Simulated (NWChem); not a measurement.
System: C2H7FOSi; SMILES OC[C@H](F)[SiH3]

```xyz
12

O     -0.1101     1.9748    -0.2101
C     -1.0223     0.9685     0.1350
C     -0.4784    -0.3321    -0.4273
F     -1.2638    -1.3696     0.0492
Si     1.3487    -0.6332     0.0684
H     -0.3675     2.7949     0.2206
H     -1.1232     0.8435     1.2314
H     -2.0365     1.1584    -0.2698
H     -0.5579    -0.3202    -1.5301
H      1.5176    -0.3346     1.5225
H      1.6503    -2.0764    -0.1707
H      2.2842     0.1973    -0.7418
```
Atoms are numbered in this order, from 1.

Computed with NWChem. Pople sets run with spherical d functions. Coordinates come from a PBE0/def2-SVP optimisation. Not confirmed as a minimum by frequencies. Atomic charges in e: unrestrained fits to the electrostatic potential beside Mulliken populations; buried atoms are poorly determined by the fit.

For level B3LYP/def2-SVP:

```yaml
Mulliken O1: -0.30
Mulliken C2: 0.19
Mulliken F4: -0.27
ESP Si5: 0.32
Mulliken Si5: 0.41
```

What are these values for level Hartree-Fock/6-31G*?


| Property | Value |
|---|---|
| Mulliken O1 | -0.77 |
| Mulliken C2 | -0.03 |
| Mulliken F4 | -0.46 |
| ESP Si5 | 0.45 |
| Mulliken Si5 | 0.68 |
